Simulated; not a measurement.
Reactions of AlH₇Si₂, SMILES `[AlH2][SiH2][SiH3]`.

Program: an electronic-structure code. Geometries: PBE0-D4/def2-TZVP. ΔE: electronic, gas phase. CBS: MP2 limit from def2 TZ/QZ plus the TZ coupled-cluster correction, frozen cores. This one scheme is used for every species. DFT in def2-TZVPP. B3LYP here is the variant with VWN-RPA as its local correlation; programs differ in this. For Ga, Ge outer-core shells are correlated without core-valence functions, which leaves a few kJ/mol of doubt a bond. Scalar relativity is left out up to krypton. One conformer a species, not always the lowest.

| reaction | ωB97X-V (kcal/mol) | MP2/CBS(def2) (kcal/mol) | B3LYP-D4 (kcal/mol) |
| --- | --- | --- | --- |
| `[AlH2][SiH2][SiH3]` + `BCO[SiH3]` → `BCO[SiH2][AlH2]` + disilane | 5.5 | 6.7 | 5.4 |
| `[AlH2][SiH2][SiH3]` + `C[O][Al]([F])[Cl]` → `C[SiH2][SiH2][AlH2]` + `[OH][Al]([F])[Cl]` | -21.9 | -25.8 | -21.7 |
| `[AlH2][SiH2][SiH3]` + `O[SiH2]S` → `O[SiH](S)[SiH2][SiH3]` + `[AlH3]` | 3.3 | 3.1 | 2.8 |
| `[AlH2][SiH2][SiH3]` + `CO[CH2][GaH2]` → `[AlH2][SiH2][SiH2][GaH2]` + dimethyl ether | -12.8 | -12.8 | -14.2 |
| `[AlH2][SiH2][SiH3]` + `CO[SiH2]B(O)F` → `OB(F)[SiH2][SiH3]` + `CO[SiH2][AlH2]` | 4.3 | 4.8 | 4.3 |
| `[AlH2][SiH2][SiH3]` + `[F][GeH]([Cl])[O][SiH3]` → `[AlH2][SiH]([SiH3])O[SiH3]` + `[F][GeH2][Cl]` | -5.1 | -5.1 | -6.7 |
| `[AlH2][SiH2][SiH3]` + `OBCl` → `[SiH3][SiH2]OBCl` + `[AlH3]` | -14.3 | -15.6 | -14.8 |
| `[AlH2][SiH2][SiH3]` + `BN[SiH2]Cl` → `BN([SiH2][SiH3])[SiH2]Cl` + `[AlH3]` | -5.2 | -7.8 | -5.8 |
| `[AlH2][SiH2][SiH3]` + `CCO[SiH2]N` → `N[SiH2]O[SiH2][SiH3]` + `C[CH2][AlH2]` | -34.9 | -39.6 | -36.3 |
| `[AlH2][SiH2][SiH3]` + `CO[SiH2][SiH](O)F` → `O[SiH](F)[SiH2][SiH3]` + `CO[SiH2][AlH2]` | 1.5 | 1.9 | 1.6 |

Problem. Give the CCSD(T)/CBS values in the same order. (Best estimate.)

Solution. Computed: 6.1, -23.9, 3.8, -13.4, 4.7, -5.1, -13.9, -5.4, -36.2, 1.7 kcal/mol.

Largest T1 diagnostic: 0.014, for `[AlH2][SiH2][SiH2][GaH2]`.

Wall-clock times of runs on species here (4 to 15 atoms): PBE0-D4/def2-TZVPP single point (28 runs), 0.35 to 6.5 s each on 2 to 4 threads, plus one NVIDIA H100 GPU for 3 of the runs; PBE0-D4/def2-TZVP vibrational analysis (19 runs), 6 s to 3.9 min each on 2 to 4 threads. They ran on various AMD EPYC, Arm Neoverse and Intel Xeon processors (where recorded). Some hosts and some GPUs were shared with other jobs. The program was a development build.
